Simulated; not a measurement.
A made-up structure of C₂H₅OSi (charge +1), closed shell:

| atom | x (Å) | y (Å) | z (Å) |
| --- | --- | --- | --- |
| C1 | 0.4891 | 1.3154 | -0.5229 |
| C2 | 0.0797 | -0.0013 | -0.0985 |
| O3 | 0.4310 | -1.1114 | -0.6041 |
| Si4 | -0.6852 | -1.4070 | 0.7607 |
| H5 | 1.1738 | 1.2832 | -1.3705 |
| H6 | 0.9192 | -1.6037 | -1.2825 |
| H7 | -0.4136 | 1.8957 | -0.7565 |
| H8 | -0.0015 | -1.9532 | 1.9372 |
| H9 | -2.0103 | -1.8508 | 0.3168 |

It is relaxed with PBE-D4/def2-SVP and then PBE0-D4/def2-TZVP. Atoms count as bonded within 1.22 times the sum of their covalent radii (H–H: 0.88 Å). The end point is not checked to be a true minimum.

Does its bonding change? (A judgement: the text doesn't fix the answer.)

Computed: No: no bond forms or breaks.

Where it ends: The first stage lowers the energy by 2.24 eV in 13 steps. It ends as C₂H₅OSi ([CH2][C]1[OH][SiH2]1), total charge +1:
C1  (0.337, 1.183, -0.707)
C2  (0.008, 0.043, -0.163)
O3  (0.714, -1.289, -0.455)
Si4  (-0.659, -1.361, 0.720)
H5  (1.132, 1.281, -1.438)
H6  (0.650, -1.598, -1.375)
H7  (-0.210, 2.072, -0.412)
H8  (-0.163, -1.714, 2.054)
H9  (-1.826, -2.052, 0.155)
(Å)

Labels in which every atom is bracketed show which atoms are joined, not bond orders.

For scale, one of the runs: PBE0-D4/def2-TZVP relaxation, 160 basis functions, launched by `dft run in.yaml --threads 2 --pin off --events-out ev --progress --plain --max-ram 4352MiB`. The run took about 55 s on 2 CPU threads of an Arm Neoverse V1 (shared host).
